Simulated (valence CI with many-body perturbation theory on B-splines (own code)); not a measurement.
**Energy levels of Ts XXXVI**

Computed by relativistic CI+MBPT: four valence electrons over a frozen Dirac-Fock core [Xe] 4f14 5d10, a basis of 7 s, 7 p, 7 d, 7 f, 4 g, 2 h functions for each j, with the one-electron correlation potential Σ1, the two-electron term Σ2, the three-electron term Σ3, Breit, model QED; selected CI, second order for the rest, scaled by the run's own slope (own B-spline code, finite nucleus).

The last digits are not significant, and no measured levels were compared; by estimate large intervals hold to a few tenths of a per cent, small ones and those within an open d or f shell to about a per cent. The start configuration was taken from a lighter ion of the sequence.

Levels 136 to 180 of 195, with energies above the lowest level, (5f5/2^4) J=4. "Leading %" is the weight of the configuration and term that name the level; weights of strongly mixed levels are sums over their largest components and can fall short. In the jj column 3d3/2^4 stands for four electrons in 3d with j = 3/2. Lifetimes count E1, E2, E3, M1 and M2 decay at the calculated energies, and are blank where another channel may lead or the interval is too uncertain; long ones can be off by a factor of two.

```csv
No.,Configuration,Term,J,E (cm⁻¹),Leading %,Second component,Leading jj,Lifetime
136,5f²6s²,³H,4,382950,43,18 % 5f⁴ ¹G,5f5/2^2 6s^2 (60 %),3.76 μs
137,5f³6s,³G°,4,384790,33,28 % 5f³6s ³F°,5f5/2 5f7/2^2 6s (95 %),460 ns
138,5f³6s,⁵G°,5,385300,38,26 % 5f³6s ¹H°,5f5/2 5f7/2^2 6s (95 %),635 ns
139,5f⁴,¹G,4,387750,45,29 % 5f²6s² ³H,5f5/2 5f7/2^3 (44 %),15.6 μs
140,5f³6s,³I°,7,388510,44,34 % 5f³6s ³L°,5f5/2 5f7/2^2 6s (97 %),785 ns
141,5f³6s,³S°,1,389310,35,30 % 5f³6s ³D°,5f5/2 5f7/2^2 6s (98 %),1.48 μs
142,5f⁴,³F,3,389370,67,16 % 5f⁴ ³D,5f5/2 5f7/2^3 (97 %),14.5 μs
143,5f³6s,¹H°,5,392980,38,16 % 5f³6s ³H°,5f5/2 5f7/2^2 6s (91 %),389 ns
144,5f⁴,¹I,6,393580,63,21 % 5f⁴ ³H,5f5/2 5f7/2^3 (94 %),11.1 μs
145,5f³6s,³P°,0,394210,69,30 % 5f³6s ⁵D°,5f5/2 5f7/2^2 6s (100 %),556 ns
146,5f⁴,¹H,5,394710,42,31 % 5f⁴ ³H,5f5/2 5f7/2^3 (66 %),13.3 μs
147,5f³6s,³D°,3,395460,42,37 % 5f³6s ³F°,5f5/2 5f7/2^2 6s (97 %),600 ns
148,5f³6s,³I°,6,397290,39,33 % 5f³6s ³H°,5f5/2 5f7/2^2 6s (96 %),1.31 μs
149,5f²6s²,³F,2,398730,29,21 % 5f⁴ ¹D,5f5/2^2 6s^2 (47 %),1.66 μs
150,5f³6s,³G°,4,400750,33,27 % 5f³6s ³H°,5f5/2 5f7/2^2 6s (95 %),564 ns
151,5f³6s,¹D°,2,401710,45,20 % 5f³6s ³D°,5f5/2 5f7/2^2 6s (97 %),373 ns
152,5f⁴,³P,1,402830,83,14 % 5f⁴ ³D,5f5/2 5f7/2^3 (96 %),6.90 μs
153,5f³6s,¹P°,1,402970,26,23 % 5f³6s ³P°,5f5/2 5f7/2^2 6s (98 %),460 ns
154,5f³6s,³I°,7,403590,82,10 % 5f³6s ¹K°,5f5/2 5f7/2^2 6s (99 %),984 ns
155,5f²6s²,³F,2,403750,29,18 % 5f⁴ ¹D,5f7/2^4 (51 %),1.15 μs
156,5f³6s,³L°,9,406350,100,,5f5/2 5f7/2^2 6s (100 %),1.06 μs
157,5f³6s,⁵D°,2,406690,36,31 % 5f³6s ³D°,5f5/2 5f7/2^2 6s (98 %),638 ns
158,5f³6s,³I°,5,409960,35,32 % 5f³6s ³G°,5f5/2 5f7/2^2 6s (99 %),600 ns
159,5f⁴,³H,5,411150,40,26 % 5f⁴ ¹H,5f7/2^4 (61 %),15.5 μs
160,5f³6s,¹I°,6,412630,65,17 % 5f³6s ³I°,5f5/2 5f7/2^2 6s (97 %),786 ns
161,5f⁴,¹S,0,414940,72,17 % 5f⁴ ³P,5f5/2 5f7/2^3 (40 %),5.50 μs
162,5f³6s,³F°,3,415700,37,22 % 5f³6s ⁵D°,5f5/2 5f7/2^2 6s (97 %),458 ns
163,5f³6s,³D°,1,415730,74,13 % 5f³6s ³P°,5f5/2 5f7/2^2 6s (96 %),331 ns
164,5f³6s,¹L°,8,416850,61,37 % 5f³6s ³L°,5f5/2 5f7/2^2 6s (98 %),694 ns
165,5f⁴,¹D,2,418550,52,24 % 5f⁴ ³P,5f5/2 5f7/2^3 (44 %),2.61 μs
166,5f³6s,³F°,4,419250,34,28 % 5f³6s ³G°,5f5/2 5f7/2^2 6s (81 %),463 ns
167,5f³6s,³D°,2,419760,42,38 % 5f³6s ³F°,5f5/2 5f7/2^2 6s (96 %),283 ns
168,5f³6s,³D°,3,432040,39,22 % 5f³6s ³G°,5f5/2 5f7/2^2 6s (90 %),206 ns
169,5f³6s,³G°,5,433190,72,14 % 5f³6s ¹H°,5f5/2 5f7/2^2 6s (93 %),342 ns
170,5f⁴,³H,6,435570,51,18 % 5f⁴ ¹I,5f7/2^4 (90 %),11.1 μs
171,5f³6s,³G°,4,438130,49,22 % 5f³6s ³F°,5f5/2 5f7/2^2 6s (93 %),384 ns
172,5f⁴,³F,4,438510,43,24 % 5f⁴ ¹G,5f7/2^4 (91 %),13.4 μs
173,5f⁴,¹G,4,445210,33,25 % 5f⁴ ³G,5f7/2^4 (79 %),9.10 μs
174,5f³6s,¹G°,4,446660,52,29 % 5f³6s ³F°,5f5/2 5f7/2^2 6s (91 %),253 ns
175,5f³6s,³G°,3,449270,37,35 % 5f³6s ¹F°,5f5/2 5f7/2^2 6s (93 %),293 ns
176,5f²6s²,³P,0,453120,65,24 % 5f²6s² ¹S,5f5/2^2 6s^2 (87 %),1.39 μs
177,5f³6s,³K°,8,462880,52,33 % 5f³6s ⁵I°,5f7/2^3 6s (91 %),947 ns
178,5f⁴,¹D,2,474810,43,21 % 5f⁴ ³D,5f7/2^4 (73 %),3.68 μs
179,5f³6s,³G°,5,478160,50,21 % 5f³6s ⁵F°,5f7/2^3 6s (94 %),634 ns
180,5f²6s²,³H,5,478560,96,,5f5/2 5f7/2 6s^2 (96 %),1.15 μs
```

Where two levels of one J and parity lie close, their mixing, g and order are uncertain.

Timing: the calculation behind this needed 3.9 min (wall time) on one thread of Intel Xeon at 2.3 GHz. The host was shared with other jobs.
